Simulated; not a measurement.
Species: Db0.5+. Configuration: [Rn] 5f14 6d3 7s(up 1, down 0.5) (fractional occupations, a model configuration). Calculated with a radial shooting solver on a logarithmic mesh with Libxc functionals: scalar-relativistic Kohn-Sham, PBE, spin-polarised, spherical densities, point nucleus; open shells are filled with parallel spins first (spin-orbit coupling, left out, can overturn this in heavy ions).

X-ray form factor f0, the Fourier transform of the density (f0(0) = 104.5):

| sin(theta)/lambda (1/angstrom) | f0 (electrons) |
|---|---|
| 0.05 | 103.133 |
| 0.1 | 99.603 |
| 0.15 | 94.995 |
| 0.2 | 90.071 |
| 0.25 | 85.165 |
| 0.3 | 80.408 |
| 0.4 | 71.627 |
| 0.5 | 64.088 |
| 0.6 | 57.806 |
| 0.8 | 48.217 |
| 1 | 41.331 |
| 1.25 | 34.984 |
| 1.5 | 29.998 |
| 2 | 22.153 |

Time and hardware: the run behind this took 0.49 s of wall time on one thread (processor not recorded).
